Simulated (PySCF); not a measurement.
[Gd(CN)2]+ relaxed at several levels

Computed with PySCF 2.14.0, def2-SVP on the ligands, density fitting, scalar-relativistic core potentials, no spin-orbit coupling, vacuum. Each row is relaxed at its own level from the same template. Distances are means of the shortest metal–ligand contacts, charges and spins Mulliken's; removal energies are rigid, with the ligand's formal charge and no counterpoise, so too large; for an anion taken off a cation in vacuum most of it is the attraction of opposite charges, and multiply charged cations can part far more cheaply with an electron moved from ligand to metal. lcecp potentials hold a fixed number of 4f electrons in the core, out of states, spins and gaps.

| level | basis on the metal | point group | M–CN (Å) | charge on M (e) | removal of one CN (eV) | strongest infrared band, degenerate modes summed (cm⁻¹) | unstable modes (below −25 cm⁻¹) |
| --- | --- | --- | --- | --- | --- | --- | --- |
| BP86 | lcecp-1-SVP with ECP53 | C2v | 2.274 | 1.46 | 13.64 | 2140 | 0 |

Q: What does the calculation give for PBE, lcecp-1-SVP with ECP53?

A: point group: C2v, M–CN (Å): 2.271, charge on M (e): 1.44, removal of one CN (eV): 13.74, strongest infrared band, degenerate modes summed (cm⁻¹): 2148, unstable modes (below −25 cm⁻¹): 0.
```xyz
5

Gd    0.0101   -1.2709    0.0000
C    -0.0007    0.0832    1.8232
N    -0.0060    0.7508    2.8006
C    -0.0007    0.0832   -1.8232
N    -0.0060    0.7508   -2.8006
```

Moved off a saddle point of the template and relaxed again: BP86, PBE. One start shape was tried for each, so a minimum needn't be the lowest isomer.

Cost: 8 timed runs behind this (inputs of 5 atoms) needed 1.2 s to 2.9 min of wall time each (median 27 s), on 2 threads of Arm Neoverse V1 or Intel Xeon Platinum 8259CL (Skylake/Cascade Lake). The hosts were shared with other jobs, which can slow a run.
